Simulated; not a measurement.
Geometry optimisation, RHF/6-31G* in the program.

input.yaml

```yaml
crystal:
  periodic: [false, false, false]
  atoms:
    - { symbol: B, position_ang: [-0.208663, -0.241814, -0.414992] }
    - { symbol: Cl, position_ang: [0.174745, -0.214975, 2.633085] }
    - { symbol: H, position_ang: [0.759605, 0.426658, -0.386374] }
    - { symbol: Cl, position_ang: [-1.751879, 0.55336, -0.825239] }
    - { symbol: O, position_ang: [-0.176279, -1.584124, -0.193696] }
    - { symbol: Al, position_ang: [-0.98382, -3.052, -0.580244] }
    - { symbol: H, position_ang: [-0.867312, -4.183784, 0.505242] }
    - { symbol: H, position_ang: [-1.693225, -3.185988, -1.975907] }
    - { symbol: H, position_ang: [0.482529, -1.262333, 1.895025] }
basis:
  gaussian: { orbitals: "6-31G*" }
hamiltonian:
  xc: hf
relax:
  f_tol: 0.03
  max_steps: 50
```

Launched with:

```bash
$ dft run input.yaml --threads 1 --pin off --max-ram 2048MiB --backend cpu --events-out ev --progress --plain --runs-dir out
```

Task: Where does it end, and by what steps?

Result: The run ended unconverged. The force dipped under the threshold on the way, but the program's further checks kept it going. After 49 steps the energy has fallen by 0.329 eV; Cl2 moved furthest, 2.52 Å.

```csv
step,energy less start (eV),largest force component (eV/Å),accepted
0,0.0000,1.422,yes
2,-0.1530,0.818,yes
4,-0.1856,0.498,yes
6,-0.2105,0.169,yes
8,-0.2154,0.044,yes
10,-0.2156,0.576,no
12,-0.2251,0.080,yes
14,-0.2163,0.610,no
16,-0.2353,0.036,yes
18,-0.2397,0.208,yes
20,-0.2456,0.124,yes
22,-0.2460,0.130,yes
24,-0.2499,0.339,no
26,-0.2544,0.105,yes
28,-0.2567,0.128,yes
30,-0.2588,0.061,yes
32,-0.2609,0.179,yes
34,-0.2669,0.068,yes
36,-0.2688,0.086,yes
38,-0.2693,0.700,no
40,-0.2802,0.167,yes
42,-0.2887,0.782,yes
44,-0.3106,0.781,no
46,-0.3246,0.174,yes
48,-0.3249,0.266,yes
49,-0.3287,0.048,yes
```

```xyz
9
Properties=species:S:1:pos:R:3
B -0.810 0.160 -0.737
Cl 0.989 -2.564 2.250
H -0.374 1.206 -0.389
Cl -1.863 0.181 -2.197
O -0.560 -0.970 -0.119
Al -0.806 -2.684 -0.057
H -2.070 -3.196 0.724
H 0.128 -3.572 -0.958
H 1.102 -1.305 2.139
```

Run time: 110 s on 1 thread of Arm Neoverse V2 (shared host), peak memory 0.19 GiB.
